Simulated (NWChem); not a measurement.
```csv
,SMILES,formula,geometry optimised at
A,O[SiH2]F,SiH3OF,B3LYP/6-31G* (spherical d)
B,[SiH3][BiH2],SiBiH5,PBE0/def2-SVP
C,F[Si](Cl)(Cl)[SeH],SiHSeCl2F,B3LYP/6-31G* (spherical d)
D,[Cl][GeH2][OH],GeH3OCl,PBE0/def2-SVP
```

Problem. Rank by lowest singlet excitation energy, lowest first, as NWChem gives it at B3LYP/def2-SVP, TDA; def2 core potentials past Kr. Flexible species stand in one conformer each, which need not be the lowest.

Solution. C (5.41 eV), B (5.81 eV), D (7.27 eV), A (8.35 eV)
